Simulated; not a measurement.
The structure below was handed to an optimiser as a first guess. C3H9SiTe (intended: SMILES C[Si](C)(C)[Te]), positions of C3 and Te5 exchanged.

```xyz
14

C     -0.3086     1.7231    -0.4271
Si     0.1470     0.0801     0.4230
C      1.0046     0.4706     2.7395
C     -1.3938    -1.0348     0.4967
Te     1.5119    -0.7801    -0.5888
H     -0.6548     1.5659    -1.4442
H     -1.0985     2.2369     0.1128
H      0.5494     2.3888    -0.4674
H      2.4613    -0.2590    -0.4810
H      1.6537    -1.8064    -0.2578
H      1.2623    -0.7978    -1.6483
H     -1.7619    -1.2667    -0.4985
H     -1.1746    -1.9725     0.9991
H     -2.1982    -0.5481     1.0419
```
Charge 0, spin multiplicity 2.

Level of theory: PBE0/def2-TZVP with def2 ECPs, unrestricted as run.

After 36 energy evaluations the energy has fallen by 3538.4 kJ/mol and it ends as a complex of C3H7Si + H2Te with a long Si2···Te5 contact of 3.32 Å. Against the start: No longer counted as bonds: Si2–Te5 (1.90 → 3.32 Å), Te5–H9 (1.09 → 3.83 Å). Newly counted as bonds: Si2–C3 (2.50 → 1.68 Å), C3–H9 (3.61 → 1.07 Å). The end point (C1): minimum.

Final geometry:
```xyz
14

C     -0.5359     1.9434    -0.2673
Si    -0.0614     0.3952     0.6519
C      1.4098     0.2221     1.4365
C     -1.4239    -0.8671     0.7820
Te     1.8181    -0.9663    -1.7205
H     -0.8679     1.6961    -1.2789
H     -1.3579     2.4541     0.2419
H      0.3118     2.6260    -0.3306
H      2.3677     0.1233     1.9100
H      1.5858    -2.2977    -0.7709
H      1.8721    -1.9620    -3.0737
H     -1.7575    -1.1685    -0.2142
H     -1.0778    -1.7499     1.3202
H     -2.2832    -0.4488     1.3135
```

Another start of this set ends 444.5 kJ/mol lower at this level (the intended structure, SMILES C[Si](C)(C)[Te]; Cs). At the end point <S²> = 0.77. Spin–orbit coupling is left out, which matters for heavy atoms. Which piece holds the spin is not read from the run. Bonds are judged by distance (1.2 times the sum of covalent radii, 1.32 for bridging hydrogen, 1.5 where pieces are held stiffly; atoms across a flat four-ring of two O, N, S or halogen bridges, and doubly bridged s-block atoms, are not joined).
